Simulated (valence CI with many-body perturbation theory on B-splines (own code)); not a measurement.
## Fm⁸⁵⁺: electric-dipole lines

Computed by relativistic CI+MBPT: five valence electrons over a frozen Dirac-Fock core [Ne], a basis of 11 s, 11 p, 10 d, 8 f, 5 g, 2 h functions for each j, with the one-electron correlation potential Σ1 (screened to all orders), the two-electron term Σ2, the three-electron term Σ3, Breit, model QED; selected single and double excitations, second order for the rest, scaled by the run's own slope (own B-spline code, finite nucleus).

No measured spectrum was set against this ion. As an estimate, large intervals hold to a few tenths of a per cent, small ones and those within an open d or f shell to about a per cent. Among the levels kept, up to 3500 cm⁻¹ of a level comes from second order outside the variational space, and about a tenth of that is noise between levels of different J, which matters for small intervals.

Lines 151 to 200 of 596 in falling wavelength, among levels below 4374.1 eV, chosen from the strongest by gf and those to the six lowest levels. Wavelengths and rates use the calculated energies. Electric multipoles are in the length gauge with retardation, E1 and E2 with the static RPA response of the core. Weak lines are less certain than strong ones. Lines between different terms over intervals too small for the method are left out, as are lines whose strength nearly cancels. The highest levels of a list are the least certain.

Levels are named by their leading jj configuration (3d3/2^4 stands for four electrons in 3d with j = 3/2), which in mixed levels can hold well under half, so a name can repeat and another be missing. Letters in brackets count levels of one name in rising energy.

```
λ vac (nm)                               Upper                               Lower   A (s⁻¹)  S (a.u.)
     1.783  (3s 3p1/2^2 3p3/2 3d5/2) J=7/2 [a]          (3s 3p1/2^2 3p3/2^2) J=5/2  1.55e+12  3.46e-02
     1.783  (3s 3p1/2 3p3/2^2 3d5/2) J=3/2 [a]        (3s 3p1/2 3p3/2^3) J=3/2 [a]  1.32e+12  1.47e-02
     1.783  (3s 3p1/2^2 3d3/2 3d5/2) J=3/2 [b]  (3s 3p1/2^2 3p3/2 3d3/2) J=3/2 [b]  7.45e+11  8.34e-03
     1.783  (3s^2 3p1/2 3d3/2 3d5/2) J=3/2 [a]  (3s^2 3p1/2 3p3/2 3d3/2) J=1/2 [a]  4.91e+11  5.49e-03
     1.782  (3s^2 3p3/2 3d3/2 3d5/2) J=1/2 [b]      (3s^2 3p3/2^2 3d3/2) J=3/2 [b]  1.52e+12  8.47e-03
     1.781  (3s 3p1/2^2 3p3/2 3d5/2) J=3/2 [b]          (3s 3p1/2^2 3p3/2^2) J=1/2  9.26e+11  1.03e-02
     1.780  (3s 3p1/2 3p3/2^2 3d5/2) J=3/2 [d]        (3s 3p1/2 3p3/2^3) J=3/2 [b]  1.80e+12  2.00e-02
     1.777  (3s 3p1/2 3p3/2^2 3d5/2) J=5/2 [b]        (3s 3p1/2 3p3/2^3) J=3/2 [a]  1.28e+12  2.13e-02
     1.777  (3s 3p1/2 3p3/2^2 3d5/2) J=5/2 [d]            (3s 3p1/2 3p3/2^3) J=5/2  1.47e+12  2.45e-02
     1.776  (3s^2 3p1/2 3p3/2 3d5/2) J=7/2 [b]          (3s^2 3p1/2 3p3/2^2) J=5/2  2.52e+12  5.57e-02
     1.775  (3s^2 3p1/2 3d3/2 3d5/2) J=5/2 [a]  (3s^2 3p1/2 3p3/2 3d3/2) J=3/2 [a]  1.66e+12  2.75e-02
     1.775  (3s^2 3p3/2 3d3/2 3d5/2) J=5/2 [d]      (3s^2 3p3/2^2 3d3/2) J=3/2 [b]  1.42e+12  2.36e-02
     1.774  (3s^2 3p1/2 3d3/2 3d5/2) J=5/2 [b]  (3s^2 3p1/2 3p3/2 3d3/2) J=5/2 [a]  4.11e+11  6.81e-03
     1.773  (3s^2 3p3/2 3d3/2 3d5/2) J=3/2 [b]          (3s^2 3p3/2^2 3d3/2) J=1/2  3.60e+11  3.97e-03
     1.771      (3s 3p1/2^2 3d3/2 3d5/2) J=9/2      (3s 3p1/2^2 3p3/2 3d3/2) J=7/2  1.47e+12  4.04e-02
     1.771          (3s 3p1/2^2 3d5/2^2) J=5/2  (3s 3p1/2^2 3p3/2 3d5/2) J=7/2 [a]  2.98e+11  4.90e-03
     1.770          (3s^2 3p3/2^2 3d5/2) J=3/2                (3s^2 3p3/2^3) J=3/2  2.53e+12  2.78e-02
     1.770  (3s 3p1/2^2 3d3/2 3d5/2) J=3/2 [a]  (3s 3p1/2^2 3p3/2 3d3/2) J=1/2 [a]  1.07e+12  1.17e-02
     1.770          (3s^2 3p1/2 3d5/2^2) J=1/2      (3s^2 3p1/2 3p3/2 3d5/2) J=1/2  1.05e+12  5.74e-03
     1.769      (3s^2 3p1/2 3d3/2 3d5/2) J=1/2  (3s^2 3p1/2 3p3/2 3d3/2) J=1/2 [a]  1.35e+12  7.37e-03
     1.766  (3s 3p1/2 3p3/2^2 3d5/2) J=7/2 [d]            (3s 3p1/2 3p3/2^3) J=5/2  1.80e+11  3.92e-03
     1.766  (3s^2 3p3/2 3d3/2 3d5/2) J=5/2 [c]      (3s^2 3p3/2^2 3d3/2) J=3/2 [a]  1.95e+12  3.18e-02
     1.764          (3s 3p1/2^2 3d5/2^2) J=1/2  (3s 3p1/2^2 3p3/2 3d5/2) J=3/2 [b]  1.77e+12  9.62e-03
     1.763          (3s^2 3p1/2 3d5/2^2) J=9/2      (3s^2 3p1/2 3p3/2 3d5/2) J=9/2  7.98e+11  2.16e-02
     1.762  (3s 3p1/2 3p3/2^2 3d5/2) J=5/2 [f]        (3s 3p1/2 3p3/2^3) J=3/2 [b]  2.50e+12  4.04e-02
     1.761          (3s^2 3p1/2 3d5/2^2) J=1/2  (3s^2 3p1/2 3p3/2 3d5/2) J=3/2 [b]  2.63e+12  1.41e-02
     1.760  (3s 3p1/2 3p3/2^2 3d5/2) J=7/2 [e]            (3s 3p1/2 3p3/2^3) J=5/2  2.49e+12  5.35e-02
     1.758  (3s^2 3p3/2 3d3/2 3d5/2) J=7/2 [c]          (3s^2 3p3/2^2 3d3/2) J=5/2  2.44e+12  5.24e-02
     1.757          (3s^2 3p1/2 3d5/2^2) J=3/2  (3s^2 3p1/2 3p3/2 3d5/2) J=5/2 [a]  4.69e+11  5.03e-03
     1.757  (3s 3p1/2^2 3d3/2 3d5/2) J=3/2 [a]  (3s 3p1/2^2 3p3/2 3d3/2) J=3/2 [a]  3.62e+11  3.87e-03
     1.757  (3s^2 3p1/2 3d3/2 3d5/2) J=7/2 [b]  (3s^2 3p1/2 3p3/2 3d3/2) J=5/2 [b]  1.58e+12  3.39e-02
     1.755          (3s 3p1/2^2 3d5/2^2) J=1/2      (3s 3p1/2^2 3p3/2 3d5/2) J=1/2  8.97e+11  4.79e-03
     1.754  (3s^2 3p3/2 3d3/2 3d5/2) J=3/2 [c]          (3s^2 3p3/2^2 3d3/2) J=1/2  1.76e+12  1.87e-02
     1.753  (3s 3p1/2 3p3/2^2 3d5/2) J=3/2 [b]        (3s 3p1/2 3p3/2^3) J=3/2 [a]  8.87e+11  9.43e-03
     1.753      (3s^2 3p3/2^2 3d5/2) J=5/2 [b]                (3s^2 3p3/2^3) J=3/2  3.55e+12  5.66e-02
     1.753  (3s^2 3p1/2 3p3/2 3d5/2) J=5/2 [b]          (3s^2 3p1/2 3p3/2^2) J=3/2  2.51e+12  4.00e-02
     1.751  (3s 3p1/2 3p3/2^2 3d5/2) J=3/2 [e]            (3s 3p1/2 3p3/2^3) J=1/2  2.14e+12  2.27e-02
     1.750          (3s^2 3p1/2 3d5/2^2) J=5/2  (3s^2 3p1/2 3p3/2 3d5/2) J=5/2 [a]  1.80e+12  2.85e-02
     1.748  (3s 3p1/2 3p3/2^2 3d5/2) J=5/2 [e]            (3s 3p1/2 3p3/2^3) J=5/2  8.92e+11  1.41e-02
     1.747          (3s 3p1/2^2 3d5/2^2) J=5/2      (3s 3p1/2^2 3p3/2 3d5/2) J=5/2  1.78e+12  2.81e-02
     1.745          (3s^2 3p1/2 3d5/2^2) J=3/2  (3s^2 3p1/2 3p3/2 3d5/2) J=3/2 [a]  2.05e+12  2.15e-02
     1.743  (3s^2 3p1/2 3p3/2 3d5/2) J=3/2 [b]          (3s^2 3p1/2 3p3/2^2) J=5/2  2.21e+11  2.31e-03
     1.742          (3s 3p1/2^2 3d5/2^2) J=3/2  (3s 3p1/2^2 3p3/2 3d5/2) J=3/2 [a]  1.15e+12  1.20e-02
     1.739  (3s 3p1/2^2 3d3/2 3d5/2) J=7/2 [b]      (3s 3p1/2^2 3p3/2 3d3/2) J=7/2  1.86e+11  3.87e-03
     1.739  (3s^2 3p3/2 3d3/2 3d5/2) J=3/2 [c]      (3s^2 3p3/2^2 3d3/2) J=3/2 [a]  6.99e+11  7.25e-03
     1.736  (3s 3p1/2 3p3/2^2 3d5/2) J=5/2 [c]        (3s 3p1/2 3p3/2^3) J=3/2 [a]  1.36e+12  2.11e-02
     1.736  (3s 3p1/2^2 3p3/2 3d5/2) J=7/2 [b]          (3s 3p1/2^2 3p3/2^2) J=5/2  7.27e+11  1.50e-02
     1.735  (3s^2 3p3/2 3d3/2 3d5/2) J=5/2 [c]          (3s^2 3p3/2^2 3d3/2) J=5/2  6.86e+11  1.06e-02
     1.735          (3s 3p1/2^2 3d5/2^2) J=9/2      (3s 3p1/2^2 3p3/2 3d5/2) J=9/2  7.73e+11  1.99e-02
     1.735          (3s^2 3p1/2 3d5/2^2) J=7/2  (3s^2 3p1/2 3p3/2 3d5/2) J=7/2 [a]  8.88e+11  1.83e-02
```

Time and hardware: the calculation behind this took 2.1 min on one thread of Intel Xeon Platinum 8488C (Sapphire Rapids). The host was shared with other jobs, which can slow a run.
